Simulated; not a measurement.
The numbers below are computed, except where a source is named.
Cd+, 47 electrons, occupied as [Kr] 4d10 5s1. Code: a radial shooting solver on a logarithmic mesh with Libxc functionals. Model: Dirac Kohn-Sham, PBEsol, spin-unpolarised, spherical densities, finite nucleus; Fermi nuclear charge, rms radius 4.6087 fm.

Spin-orbit splittings of the eigenvalues, e(l+1/2) - e(l-1/2), with zeta = 2 splitting/(2l+1) and mean radii in bohr:

| shell | occ. | splitting (eV) | zeta (eV) | <r> j=l-1/2 | <r> j=l+1/2 |
|---|---|---|---|---|---|
| 2p | 6 | 192.3 | 128.2 | 0.1112 | 0.1164 |
| 3p | 6 | 34.34 | 22.89 | 0.3496 | 0.3606 |
| 3d | 10 | 6.981 | 2.793 | 0.3328 | 0.3363 |
| 4p | 6 | 5.843 | 3.895 | 0.9393 | 0.9705 |
| 4d | 10 | 0.7066 | 0.2826 | 1.262 | 1.281 |

Timing: the run behind this took 0.11 s of wall time on one thread of AMD EPYC 7R43. The host was shared with other jobs.
